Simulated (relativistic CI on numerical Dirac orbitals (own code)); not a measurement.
**One change at a time: No91+**

Base calculation: Dirac-Coulomb-Breit CI, separate exchange-only KLI orbitals for each configuration, model QED, unscaled Slater integrals.

Configurations in the expansion (outside the closed core [Ne]): 3s, 3p, 3d, 4s, 4p, 4d, 4f, 5s, 5p, 5d, 5f, 5g, 6s, 6p, 6d. Levels of other configurations are missing.

The lowest level and the first level of each name with at least 55 % of one term (blank where a level has no safe partner in the second run):

| Level | Base (eV) | Shift (eV) |
| --- | --- | --- |
| 3s 2S_1/2 | 0.0 | 0.0 |
| 3p 2P°_1/2 | 272.4 | +0.3 |
| 3p 2P°_3/2 | 2110.4 | +0.3 |
| 3d 2D_3/2 | 2388.1 | -0.3 |
| 3d 2D_5/2 | 2755.4 | -0.3 |
| 4s 2S_1/2 | 7339.8 | -0.8 |
| 4p 2P°_1/2 | 7450.1 | -0.6 |
| 4p 2P°_3/2 | 8201.0 | -0.7 |
| 4d 2D_3/2 | 8305.9 | -0.9 |
| 4d 2D_5/2 | 8464.7 | -0.9 |
| 4f 2F°_5/2 | 8514.4 | -1.3 |
| 4f 2F°_7/2 | 8584.6 | -1.3 |
| 5s 2S_1/2 | 10562.1 | -1.0 |
| 5p 2P°_1/2 | 10616.6 | -0.9 |
| 5p 2P°_3/2 | 10992.3 | -1.0 |
| 5d 2D_3/2 | 11043.4 | -1.1 |
| 5d 2D_5/2 | 11125.2 | -1.1 |
| 5f 2F°_5/2 | 11150.1 | -1.3 |
| 5f 2F°_7/2 | 11186.3 | -1.3 |
| 5g 2G_7/2 | 11189.5 | -1.3 |
| 5g 2G_9/2 | 11210.8 | -1.3 |
| 6s 2S_1/2 | 12250.8 | -1.1 |

At this charge energies of transitions that change n are usually good to better than 1 %, and those within a shell (Δn = 0) to a few per cent.

Problem. One thing was changed in a second run, which moved the levels as shown. Which?
A. non-relativistic limit
B. configuration mixing switched off
C. Breit term removed
D. QED terms removed
E. one mean potential for all configurations
F. valence Slater integrals scaled by 0.9

Solution. E. One mean potential for all configurations. One potential for all configurations removes the relaxation of the orbitals, which moves whole configurations and changes the integrals a little.

Timing: of two timed runs behind this, the shorter needed 0.29 s of wall time and the longer 0.41 s, on one thread (processor not recorded).
